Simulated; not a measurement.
Reaction (ligand exchange at the Si–C bond): `F[SiH2]C=S` + `BN` → `BN[SiH2]F` + `C=S`

Isolated molecules relaxed with PBE0-D4/def2-TZVP; ΔE leaves out vibrations. CCSD(T)/CBS adds triple-zeta CCSD(T) − MP2 to the extrapolated MP2 energy (def2 sets, frozen cores). This one scheme is used for every species. Functionals use def2-TZVPP. B3LYP here is the variant with VWN-RPA as its local correlation; programs differ in this. HSE06 is defined as in plane-wave codes. Each species was taken in one conformer, which may not be the lowest.

Q: Is it downhill or uphill in electronic energy at CCSD(T)/CBS, and by how much? (Best estimate.)

A: Computed: Downhill: ΔE = -13.4 kcal/mol.

Q: What do these levels give: BLYP-D4, PBE0-D4, B3LYP-D4, HSE06-D4, PBE-QIDH, revPBE, r2SCANh, r2SCAN0, LC-ωPBE, CCSD/def2-SVP, CCSD(T)/def2-SVP, MP2/def2-TZVPP? (Estimate.)

A: the program gave: BLYP-D4 -11.6, PBE0-D4 -11.7, B3LYP-D4 -12.7, HSE06-D4 -11.7, PBE-QIDH -13.2, revPBE -10.2, r2SCANh -12.5, r2SCAN0 -13.1, LC-ωPBE -12.8, CCSD/def2-SVP -13.1, CCSD(T)/def2-SVP -12.7, MP2/def2-TZVPP -13.6 kcal/mol.

Largest T1 diagnostic among the species: 0.016.

From BLYP to BHLYP (50 % exact exchange), in def2-TZVPP and without D4, ΔE moves by −2.8 kcal/mol. At CCSD(T), def2-SVP lies +0.7 kcal/mol from the extrapolated value and def2-TZVPP −0.2 kcal/mol. Leaving LDA and LC-ωPBE aside and taking each functional with its dispersion term where it has one, the values, not all of them listed here, spread over 4.0 kcal/mol, from BHLYP-D4 to PBE-D4.

Wall-clock times of runs on species here (4 to 9 atoms): HSE06-D4/def2-TZVPP single point, 0.65 s; PBE0-D4/def2-TZVPP single point (4 runs), 0.6 to 2.7 s each; B3LYP-D4/def2-TZVPP single point (4 runs), 0.8 to 4.1 s each; PBE0-D4/def2-TZVP vibrational analysis (4 runs), 9 to 92 s each. They ran on 2 threads of Arm Neoverse V1 or Arm Neoverse V2 (where recorded). Some hosts were shared, so the times are rough. The program was a development build.
